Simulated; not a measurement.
Reactions of `CB(Cl)[C](=N)[AlH2]`.

Computed with an electronic-structure code on PBE0-D4/def2-TZVP structures; ΔE is electronic, products minus reactants. CCSD(T)/CBS adds triple-zeta CCSD(T) − MP2 to the extrapolated MP2 energy (def2 sets, frozen cores). This one scheme is used for every species. Each species was taken in one conformer, which may not be the lowest. Close contacts that the SMILES don't draw, and that count in the energies: Al···Cl 2.61 Å in `CB(Cl)[C](=N)[AlH2]`.

| reaction | CCSD(T)/CBS(def2) (kJ/mol) |
| --- | --- |
| `CB(Cl)[C](=N)[AlH2]` + H₂ → `N=[CH][AlH2]` + `CBCl` | 2 |
| `CB(Cl)[C](=N)[AlH2]` + `CC(=O)O` → `CB(Cl)OC(C)=O` + `N=[CH][AlH2]` | -81 |
| `CB(Cl)[C](=N)[AlH2]` + HCl → `CB(Cl)Cl` + `N=[CH][AlH2]` | ? |
| `CB(Cl)[C](=N)[AlH2]` + H–F → `N=[C](F)[AlH2]` + `CBCl` | 44 |

(1) Fill in the missing values. (An estimate is asked.)

Largest T1 diagnostic: 0.015, for `CC(=O)O`.

## Answers

(1) The calculation gave: `CB(Cl)[C](=N)[AlH2]` + HCl → `CB(Cl)Cl` + `N=[CH][AlH2]`: -67.1 kJ/mol.

Wall times of runs on species here: PBE0-D4/def2-TZVP vibrational analysis (8 runs), 0.15 to 73 s each. They ran on 2 to 4 threads of Arm Neoverse V1 or Arm Neoverse V2 (where recorded). Some shared hosts; development build.
